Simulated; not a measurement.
C2H3BCl, SMILES `C=C[B-]Cl` (charge -1, multiplicity 3).

Cartesian coordinates (Å):
```xyz
7

C     -1.2030    -0.3003     0.0248
C      0.0893     0.2056    -0.0281
B      1.3882    -0.4952     0.0925
Cl     3.0384     0.3196     0.0004
H     -1.3919    -1.3587     0.1745
H     -2.0738     0.3388    -0.0806
H      0.1529     1.2902    -0.1835
```
Charge -1, spin multiplicity 3.

Give the CASSCF energy and the corrected energy for frozen-core SC-NEVPT2@CASSCF(2e,2o)/aug-cc-pVTZ // B3LYP-D3(BJ)/def2-TZVPD.


```json
{
 "CASSCF energy": "-561.6720 Ha",
 "corrected_energy": "-562.2916 Ha"
}
```
